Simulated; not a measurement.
Consider the isomerisation: `CC(F)[SiH3]` → `CC[SiH2]F`.

Calculated with an electronic-structure code (gas phase, PBE0-D4/def2-TZVP geometries, no zero-point term in ΔE). CCSD(T)/CBS is the MP2 limit (def2-TZVPP, def2-QZVPP) plus CCSD(T) − MP2 in def2-TZVPP, frozen cores. This one scheme is used for every species. DFT in def2-TZVPP. B3LYP here is the variant with VWN-RPA as its local correlation; programs differ in this. Each species was taken in one conformer, which may not be the lowest.

```tsv
level	ΔE (eV)
B3LYP-D4	-2.29
CCSD(T)/def2-SVP	-2.14
```

(1) What does CCSD(T)/CBS give? (Best estimate.)

Largest T1 diagnostic among the species: 0.011.

Results:

(1) Computed: -2.40 eV. The listed levels differ from it by 0.11, 0.26 eV.

At CCSD(T), def2-SVP lies +0.26 eV from the extrapolated value and def2-TZVPP +0.04 eV. From r2SCAN to r2SCAN0 (25 % exact exchange), in def2-TZVPP and without D4, ΔE moves by −0.05 eV. Leaving LDA and LC-ωPBE aside and taking each functional with its dispersion term where it has one, the values, not all of them listed here, spread over 0.22 eV, from PBE-QIDH to revPBE-D4.

CCSD(T)/CBS has its own doubt, a few kJ/mol and more with outer-core shells, so smaller differences from it don't rank the levels.

Wall times of runs on species here (11 atoms): revPBE-D4/def2-TZVPP single point (2 runs), 2.1 to 3 s each on 2 threads; CCSD(T)/def2-TZVPP single point (2 runs), 7.5 s to 7.9 min each on 2 threads, plus one NVIDIA H100 GPU for one of the runs. They ran on AMD EPYC 7R13 or Arm Neoverse V1. The hosts and some GPUs were shared, and the program was a development build.
